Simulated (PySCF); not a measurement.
Al(OMe2)F3, C2H6AlF3O.
Structure used (PBE0-D3(BJ)/def2-SVP), in Å, numbered top down from 1:
```
atom  x, y, z in Å
Al1    0.2376   -0.3556   -1.7387
O2    -0.0003   -0.0014    0.1207
C3    -1.1612   -0.4380    0.8197
C4     0.9353    0.7780    0.8589
H5    -1.6913   -1.1186    0.1432
H6    -1.7909    0.4249    1.0843
H7    -0.8563   -0.9811    1.7269
H8     0.4927    1.7507    1.1224
H9     1.2241    0.2316    1.7692
H10    1.8093    0.9064    0.2098
F11    1.9065   -0.3571   -1.7659
F12   -0.4935    0.9172   -2.5224
F13   -0.5813   -1.8093   -1.8059
```

Computed, not measured: TDDFT B3LYP/def2-SVPD, vertical, gas phase, core orbitals frozen in the response (PySCF 2.14.0, density-fitted response routines).

Ground-to-excited transition dipoles (e·a0, same axes as the geometry; the sign carries no meaning), for the states with f of 0.002 or more among the lowest 10:

```tsv
state	E (hartree)	μx	μy	μz
S1	0.2982	0.166	-0.289	0.074
S3	0.3243	0.179	-0.319	0.111
S5	0.3368	0.116	0.065	-0.005
S7	0.3423	-0.095	0.169	-0.091
S8	0.3492	-0.169	0.256	-0.413
S9	0.3506	-0.353	-0.228	0.014
S10	0.3541	-0.232	0.378	0.606
```

Q: Work out the oscillator strengths.

A: f = (2/3) ΔE |μ|² with ΔE in hartree (27.2114 eV).

| state | \|μ\|² (au) | \|μ\| (D) | f |
| --- | --- | --- | --- |
| S1 | 0.117 | 0.87 | 0.023 |
| S3 | 0.146 | 0.97 | 0.032 |
| S5 | 0.018 | 0.34 | 0.004 |
| S7 | 0.046 | 0.55 | 0.011 |
| S8 | 0.265 | 1.31 | 0.062 |
| S9 | 0.177 | 1.07 | 0.041 |
| S10 | 0.563 | 1.91 | 0.133 |

Q: The point group is Cs. Which irreducible representation does each state belong to?

A: The ground state is totally symmetric, so the direction of μ fixes the label. Polarised normal to the mirror plane, so A″: S5 and S9. Polarised in the mirror plane, so A′: S1, S3, S7, S8 and S10.

Q: Which bond between heavy atoms lies closest to the direction of the S10 transition dipole?

A: Al1–O2, at 23° from it; next O2–C3 and O2–C4 at 60°.

Q: What angle do the transition dipoles of S1 and S3 make?

A: |cos θ| = |μa·μb| / (|μa| |μb|) = 1.00, so θ ≈ 4° (taken between 0 and 90°, since the signs are arbitrary).

Q: What peak molar absorption coefficient would the strongest computed level give as a lone Gaussian band 0.4 eV wide at half height?

A: ε(max) = 2.175×10⁸ f / FWHM, with the width in cm⁻¹. S10: 2.175×10⁸ × 0.1330 / 3226 ≈ 9000 L mol⁻¹ cm⁻¹.

Run time: the TDDFT B3LYP/def2-SVPD run behind this (13 atoms in its input) took 71 s of wall time on one thread of Intel Xeon at 2.7 GHz, with a peak memory of 0.92 GiB. The host was shared with other jobs.
